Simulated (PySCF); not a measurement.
# Dipole moment and polarisability of Cu(acnac)(CO)

Compound: Cu(acnac)(CO), C6H8CuNO2 (singlet state).
Cartesian coordinates in Å at the PBE0-D3(BJ)/def2-SVP level; atoms count from 1:
```
atom  x, y, z in Å
Cu1   -0.9488   -2.0239    0.0093
O2     0.9388   -1.5310   -0.0060
C3     1.3462   -0.3321   -0.0058
C4     2.8437   -0.1643   -0.0179
C5     0.5369    0.8158    0.0047
C6    -0.8744    0.8417    0.0149
C7    -1.5509    2.1894    0.0177
N8    -1.6386   -0.2323    0.0192
H9     3.1615    0.8861   -0.0207
H10    3.2684   -0.6714    0.8623
H11    3.2546   -0.6726   -0.9039
H12    1.0453    1.7798    0.0032
H13   -0.8317    3.0172    0.0418
H14   -2.2144    2.2791    0.8926
H15   -2.1765    2.2997   -0.8827
H16   -2.6277    0.0010    0.0254
C17   -1.5839   -3.7047    0.0115
O18   -2.0049   -4.7605    0.0121
```

Level: CAM-B3LYP/def2-SVPD (PySCF), static field, nuclei fixed, core orbitals frozen in the response. The polarisability tensor in these axes (au):

```
x   129.58   8.36  -0.43
y     8.36 142.31   0.03
z    -0.43   0.03  70.03
```

**Question.** What are the eigenvalues, a third of the trace, and Δα (Δα² = ½Σ(αi − αj)² over the three pairs)?

**Answer.** Principal values 70.02, 125.44 and 146.45 au; mean 113.97 au = 16.89 Å³ = 18.79 × 10⁻⁴⁰ C²·m²/J; Δα = 68.39 au (60 % of the mean).

**Question.** What is the dipole moment, and where does it point?

**Answer.** (-1.52, 1.44, 0.01) D, 2.10 D in size, pointing from the negative to the positive side. Measured along this direction, the outermost atoms are H10 and H11 at the negative end and H14 and H15 at the positive end.

**Question.** What are the principal values of the traceless quadrupole moment, Θ = ½Σq(3rr − r²1), about the centre of nuclear charge?

**Answer.** -4.38, 1.22, 3.16 D·Å. The values depend on the origin, since the dipole doesn't vanish. The electronic extent ⟨r²⟩ about the same centre is 2166 bohr², a root-mean-square distance of 2.51 Å for the 96 electrons.

**Question.** What molar refraction does this α imply?

**Answer.** Lorentz–Lorenz: R = (4π/3)N_A α = 2.5225 cm³/(mol·Å³) × 16.89 Å³ = 42.6 cm³/mol, in the limit of long wavelengths.

**Question.** What depolarisation ratio follows for Rayleigh scattering of linearly polarised light, taking the static tensor?

**Answer.** ρ = 3Δα²/(45ᾱ² + 4Δα²) = 14032.2/(584526 + 18709.6) = 0.0233.

**Question.** In a dilute gas of rigid molecules at 500 K, how does the orientational term μ²/3kT compare with the electronic polarisability?

**Answer.** In Gaussian units μ²/3kT = 21.23 Å³ against 16.89 Å³, a ratio of 1.26; the Debye molar polarisation (4π/3)N_A(α + μ²/3kT) is 96.2 cm³/mol, leaving out the vibrational part.

Geometry: PBE0-D3(BJ)/def2-SVP; no solvent, vibrations or thermal averaging.

Timing: the TDDFT CAM-B3LYP/def2-SVPD run behind this (18 atoms in its input) took 2.8 min on 2 threads of Intel Xeon Platinum 8175M, with a peak memory of 1.9 GiB. The host was shared with other jobs, which can slow a run.
